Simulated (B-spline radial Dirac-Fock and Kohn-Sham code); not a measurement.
Calculated with a B-spline atomic structure program, using Dirac-Fock (average of configuration) total-energy differences with a finite nucleus, the Breit interaction including its frequency dependence, and self-energy and vacuum-polarisation corrections. Free neutral atoms.

**Question.** Order these X-ray lines by photon energy, lowest first.
A. Md Lβ5
B. Fm Lβ6
C. Bk Lβ2
D. Cf Lβ1
E. Ra Lγ3
F. Dy Kα2

**Answer.** E (18353.6 eV), C (18531.6 eV), B (18907.8 eV), D (20621.8 eV), A (21210.1 eV), F (45204.7 eV).

**Question.** Order these X-ray lines by photon energy, lowest first.
A. Rh Kα2
B. Pd Kβ2''
C. Es Lγ1
D. Tl Lγ6
E. Ac Lβ3
F. Th Lγ1

**Answer.** D (14683.8 eV), E (15929.7 eV), F (18973.7 eV), A (20071.7 eV), B (24291.4 eV), C (24831.2 eV).
